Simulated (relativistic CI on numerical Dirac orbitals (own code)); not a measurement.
# Am⁶¹⁺: one ion under different settings

How much do the settings matter for Am⁶¹⁺? One ion, several inputs.

The numbers are computed with relativistic CI on numerical Dirac orbitals (own code) version 3 (Dirac-Coulomb-Breit CI, KLI orbitals optimised for each configuration, model QED (radiative potential, 1s self-energy scaled to tabulated hydrogen-like ionisation energies), numerical settings as typed), except any that are marked as measured or tabulated.

## 1. Starting point

| Item | Value |
| --- | --- |
| ion | Am⁶¹⁺ (Am LXII) |
| nuclear charge | 95 |
| electrons | 34 |
| isotope | A = 243 |

## 2. An attempt

The run's settings:

```ini
atom Am  Z=95  charge=61  electrons=34
nucleus A=243  rms_radius_fm=5.9048
hamiltonian dirac-coulomb  breit=on  qed=on  c_scale=1
orbitals kli  potential=per-configuration
slater_scale 1
correlation none
mixing on
grid step=0.6 r_max=2.4
scf mixing=0.4 start=green max_iterations=86 tolerance=2e-08 node_fill=0.05
configurations
  [Ar] 3d10 4s2 4p4
  [Ar] 3d10 4s2 4p3 4d
end
```

Run with:

```sh
$ python run_levels.py task.json out
```

The settings of every run stand in task.json; they run in order.

Main fields of the result record, rounded:

```text
{
  "status": "refused",
  "warnings": ["the grid has 25 points, outside 40 to 4096"]
}
```

It took 0.00058 s on 1 thread of Neoverse-V1, shared host.

Diagnosis: the program refused the input. Step and end of the grid give a number of points outside the range that the program accepts. The input had grid step 0.6. The cure is to go back to a usual grid step.

## 3. A try

The settings differ from step 2 so:

```diff
@@ -7,4 +7,4 @@
 mixing on
-grid step=0.6 r_max=2.4
-scf mixing=0.4 start=green max_iterations=86 tolerance=2e-08 node_fill=0.05
+grid step=0.0125 r_max=2.4
+scf mixing=0.4 start=green max_iterations=1 tolerance=2e-08 node_fill=0.05
 configurations
```

Main fields:

```text
{
  "status": "not_converged",
  "warnings": ["SCF of 1s2 2s2 2p6 3s2 3p6 3d10 4s2 4p4 did not converge"],
  "scf_steps of the first configuration [iteration, E_Ha, residual, outer_eigenvalue_Ha]": [
    [1, -27118.8289, 8.33, -212]
  ]
}
```

Wall time 0.004 s (1 thread of Neoverse-V1, shared host).

What went wrong: the run ended without a result. The SCF ran into its iteration limit before the residual met the tolerance. The input had iteration limit 1. The cure is to restore the usual settings of the SCF.

## 4. With the usual settings

The settings differ from step 3 so:

```diff
@@ -8,3 +8,3 @@
 grid step=0.0125 r_max=2.4
-scf mixing=0.4 start=green max_iterations=1 tolerance=2e-08 node_fill=0.05
+scf mixing=0.4 start=green max_iterations=150 tolerance=2e-08 node_fill=0.05
 configurations
```

Main fields:

```text
{
  "status": "converged",
  "levels [i, E_cm, J2, conf, term, w_term, w_jj]": [
    [0, 0, 4, "4p4", "3P", 0.6787, 0.9998],
    [1, 109918.61, 0, "4p4", "1S", 0.6513, 0.9997],
    [2, 1856873.3, 4, "4p3 4d", "3D*", 0.3236, 0.9957],
    [3, 1893276, 0, "4p3 4d", "3P*", 0.6384, 0.9988],
    [4, 1905716.6, 6, "4p3 4d", "3F*", 0.2771, 0.9876],
    [5, 1909431.8, 2, "4p3 4d", "3D*", 0.3429, 0.996],
    [6, 2468087.7, 8, "4p3 4d", "3F*", 0.5113, 0.9991],
    [7, 2536016.1, 4, "4p3 4d", "3D*", 0.3444, 0.9926],
    [8, 2651269.5, 6, "4p3 4d", "3D*", 0.4451, 0.9805],
    [9, 2699961.1, 2, "4p3 4d", "3D*", 0.345, 0.9917],
    [10, 2933711.5, 2, "4p4", "3P", 1, 1],
    [11, 2986672.2, 4, "4p4", "1D", 0.6787, 0.9998],
    [12, 4729356.4, 2, "4p3 4d", "5D*", 0.4587, 0.9956],
    [13, 4732882.6, 4, "4p3 4d", "3F*", 0.4452, 0.993],
    "... 16 more rows left out ..."
  ],
  "total_energy [Ha]": -27307.861752,
  "n_levels_all": 43,
  "overlap": 1.20957e-11,
  "scf_iterations": [10, 10],
  "orbital_energies [Ha]": {"1s": -4729.85, "2s": -1004.35, "2p1/2": -975.583, "2p3/2": -810.323, "3s": -351.412, "3p1/2": -338.584, "3p3/2": -298.654, "3d3/2": -279.048, "3d5/2": -270.966, "4s": -170.747, "4p1/2": -165.017, "4p3/2": -151.333},
  "configurations [conf, odd, states, E_av_Ha, breit_Ha, qed_Ha]": [
    ["4p4", 0, 15, -27368.9702, 40.22, 29.94],
    ["4p3 4d", 1, 200, -27353.96662, 40.11, 29.92]
  ],
  "scf_steps of the first configuration [iteration, E_Ha, residual, outer_eigenvalue_Ha]": [
    [1, -27118.8289, 8.33, -212],
    [2, -27288.47376, 4.77, -184.2],
    [3, -27368.69299, 0.213, -151.9],
    [4, -27368.90631, 0.122, -152],
    [5, -27368.97028, 0.00126, -151.3],
    [6, -27368.97021, 9.05e-05, -151.3],
    [7, -27368.9702, 5.15e-06, -151.3],
    [8, -27368.9702, 1.4e-07, -151.3],
    [9, -27368.9702, 1.05e-07, -151.3],
    [10, -27368.9702, 4.84e-10, -151.3]
  ]
}
```

It took 0.1 s on 1 thread of Neoverse-V1, shared host.

## 5. Potential mixing 0.9, start potential thomas-fermi

The settings differ from step 4 so:

```diff
@@ -8,3 +8,3 @@
 grid step=0.0125 r_max=2.4
-scf mixing=0.4 start=green max_iterations=150 tolerance=2e-08 node_fill=0.05
+scf mixing=0.9 start=thomas-fermi max_iterations=150 tolerance=2e-08 node_fill=0.05
 configurations
```

Main fields:

```text
{
  "status": "converged",
  "levels [i, E_cm, J2, conf, term, w_term]": [
    [0, 0, 4, "4p4", "3P", 0.6787],
    [1, 109918.61, 0, "4p4", "1S", 0.6513],
    [2, 1856873.3, 4, "4p3 4d", "3D*", 0.3236],
    [3, 1893276, 0, "4p3 4d", "3P*", 0.6384],
    [4, 1905716.6, 6, "4p3 4d", "3F*", 0.2771],
    [5, 1909431.8, 2, "4p3 4d", "3D*", 0.3429],
    [6, 2468087.7, 8, "4p3 4d", "3F*", 0.5113],
    [7, 2536016.1, 4, "4p3 4d", "3D*", 0.3444],
    "... 22 more rows left out ..."
  ],
  "total_energy [Ha]": -27307.861752,
  "n_levels_all": 43,
  "overlap": 1.20963e-11,
  "scf_iterations": [7, 7],
  "orbital_energies [Ha]": {"1s": -4729.85, "2s": -1004.35, "2p1/2": -975.583, "2p3/2": -810.323, "3s": -351.412, "3p1/2": -338.584, "3p3/2": -298.654, "3d3/2": -279.048, "3d5/2": -270.966, "4s": -170.747, "4p1/2": -165.017, "4p3/2": -151.333},
  "configurations [conf, odd, states, E_av_Ha, breit_Ha, qed_Ha]": [
    ["4p4", 0, 15, -27368.9702, 40.22, 29.94],
    ["4p3 4d", 1, 200, -27353.96662, 40.11, 29.92]
  ],
  "scf_steps of the first configuration [iteration, E_Ha, residual, outer_eigenvalue_Ha]": [
    [1, -27218.00119, 5.06, -138.9],
    [2, -27368.50807, 0.373, -152.6],
    [3, -27368.96911, 0.0175, -151.4],
    [4, -27368.97023, 0.000265, -151.3],
    [5, -27368.97021, 8.46e-06, -151.3],
    [6, -27368.9702, 1.26e-07, -151.3],
    [7, -27368.9702, 4.75e-09, -151.3]
  ]
}
```

It took 0.09 s on 1 thread of Neoverse-V1, shared host.

## 6. Potential mixing 0.05, node fill 0.01

The settings differ from step 5 so:

```diff
@@ -8,3 +8,3 @@
 grid step=0.0125 r_max=2.4
-scf mixing=0.9 start=thomas-fermi max_iterations=150 tolerance=2e-08 node_fill=0.05
+scf mixing=0.05 start=green max_iterations=150 tolerance=2e-08 node_fill=0.01
 configurations
```

Main fields:

```text
{
  "status": "converged",
  "levels [i, E_cm, J2, conf, term, w_term]": [
    [0, 0, 4, "4p4", "3P", 0.6787],
    [1, 109941.85, 0, "4p4", "1S", 0.6513],
    [2, 1856929.6, 4, "4p3 4d", "3D*", 0.3236],
    [3, 1893347.9, 0, "4p3 4d", "3P*", 0.6383],
    [4, 1905781.2, 6, "4p3 4d", "3F*", 0.2771],
    [5, 1909499.7, 2, "4p3 4d", "3D*", 0.3428],
    [6, 2468054.8, 8, "4p3 4d", "3F*", 0.5113],
    [7, 2535991.1, 4, "4p3 4d", "3D*", 0.3444],
    "... 22 more rows left out ..."
  ],
  "total_energy [Ha]": -27307.846587,
  "n_levels_all": 43,
  "overlap": 1.21477e-11,
  "scf_iterations": [12, 12],
  "orbital_energies [Ha]": {"1s": -4730.46, "2s": -1004.66, "2p1/2": -975.936, "2p3/2": -810.629, "3s": -351.548, "3p1/2": -338.732, "3p3/2": -298.783, "3d3/2": -279.193, "3d5/2": -271.105, "4s": -170.797, "4p1/2": -165.073, "4p3/2": -151.377},
  "configurations [conf, odd, states, E_av_Ha, breit_Ha, qed_Ha]": [
    ["4p4", 0, 15, -27368.96853, 40.23, 29.95],
    ["4p3 4d", 1, 200, -27353.96509, 40.12, 29.92]
  ],
  "scf_steps of the first configuration [iteration, E_Ha, residual, outer_eigenvalue_Ha]": [
    [1, -27118.8289, 8.32, -212],
    [2, -27144.28948, 7.89, -208.4],
    [3, -27368.18317, 0.374, -152.1],
    [4, -27368.64411, 0.201, -152.9],
    [5, -27368.96963, 0.0353, -151.2],
    [6, -27368.96862, 0.00225, -151.4],
    [7, -27368.96861, 0.000656, -151.4],
    [8, -27368.96853, 3.7e-05, -151.4],
    [9, -27368.96853, 1.01e-05, -151.4],
    [10, -27368.96853, 8.56e-07, -151.4],
    [11, -27368.96853, 3.93e-08, -151.4],
    [12, -27368.96853, 4.61e-10, -151.4]
  ]
}
```

It took 0.11 s on 1 thread of Neoverse-V1, shared host.

## 7. QED terms off, node fill 0.2

The run's settings:

```ini
atom Am  Z=95  charge=61  electrons=34
nucleus A=243  rms_radius_fm=5.9048
hamiltonian dirac-coulomb  breit=on  qed=off  c_scale=1
orbitals kli  potential=per-configuration
slater_scale 1
correlation none
mixing on
grid step=0.0125 r_max=2.4
scf mixing=0.4 start=green max_iterations=150 tolerance=2e-08 node_fill=0.2
configurations
  [Ar] 3d10 4s2 4p4
  [Ar] 3d10 4s2 4p3 4d
end
```

Main fields:

```text
{
  "status": "converged",
  "levels [i, E_cm, J2, conf, term, w_term]": [
    [0, 0, 4, "4p4", "3P", 0.6787],
    [1, 109839.64, 0, "4p4", "1S", 0.6513],
    [2, 1863504.6, 4, "4p3 4d", "3D*", 0.3236],
    [3, 1899859.2, 0, "4p3 4d", "3P*", 0.6384],
    [4, 1912308.9, 6, "4p3 4d", "3F*", 0.2771],
    [5, 1916024.2, 2, "4p3 4d", "3D*", 0.3428],
    [6, 2473724.7, 8, "4p3 4d", "3F*", 0.5113],
    [7, 2541632.1, 4, "4p3 4d", "3D*", 0.3444],
    "... 22 more rows left out ..."
  ],
  "total_energy [Ha]": -27337.837806,
  "n_levels_all": 43,
  "overlap": 1.18822e-11,
  "scf_iterations": [10, 10],
  "orbital_energies [Ha]": {"1s": -4727.84, "2s": -1003.3, "2p1/2": -974.406, "2p3/2": -809.307, "3s": -350.958, "3p1/2": -338.087, "3p3/2": -298.22, "3d3/2": -278.561, "3d5/2": -270.504, "4s": -170.576, "4p1/2": -164.826, "4p3/2": -151.18},
  "configurations [conf, odd, states, E_av_Ha, breit_Ha, qed_Ha]": [
    ["4p4", 0, 15, -27368.96838, 40.19, 0],
    ["4p3 4d", 1, 200, -27353.96442, 40.07, 0]
  ],
  "scf_steps of the first configuration [iteration, E_Ha, residual, outer_eigenvalue_Ha]": [
    [1, -27118.8289, 8.37, -212],
    [2, -27289.04939, 4.8, -184.1],
    [3, -27368.60896, 0.215, -151.7],
    [4, -27368.93824, 0.123, -151.8],
    [5, -27368.96824, 0.00115, -151.2],
    [6, -27368.96835, 0.000101, -151.2],
    [7, -27368.96837, 6.32e-06, -151.2],
    [8, -27368.96838, 1.85e-07, -151.2],
    [9, -27368.96838, 1.28e-07, -151.2],
    [10, -27368.96838, 5.45e-10, -151.2]
  ]
}
```

It took 0.078 s on 1 thread of Neoverse-V1, shared host.

## 8. The runs side by side

| setting | total energy less usual (Ha) | largest shift of a level among the lowest eight of both runs, same label and place (cm⁻¹) | SCF iterations | time | lowest level | kind of change |
| --- | --- | --- | --- | --- | --- | --- |
| usual | 0 | 0 | 20 | 0.1 s | 4p4 [4p3/2^2] J=2 | - |
| potential mixing 0.9, start potential thomas-fermi | 0 | 0 | 14 | 0.09 s | 4p4 [4p3/2^2] J=2 | numerical |
| potential mixing 0.05, node fill 0.01 | 0.0152 | 71.9 | 24 | 0.11 s | 4p4 [4p3/2^2] J=2 | numerical |
| QED terms off, node fill 0.2 | -30 | 6630 | 20 | 0.078 s | 4p4 [4p3/2^2] J=2 | model term |

## 9. What came out

```
                    quantity              value
lowest level, usual settings  4p4 [4p3/2^2] J=2
                total energy     -27307.8618 Ha
            first excitation        109919 cm⁻¹
       runs without a result                  2
```

In words: Among the runs whose levels can be followed, they move most under «QED terms off, node fill 0.2» (model term), by up to 6630 cm⁻¹. No visible change in the result comes from «potential mixing 0.9, start potential thomas-fermi». Only the listed configurations are in the model.
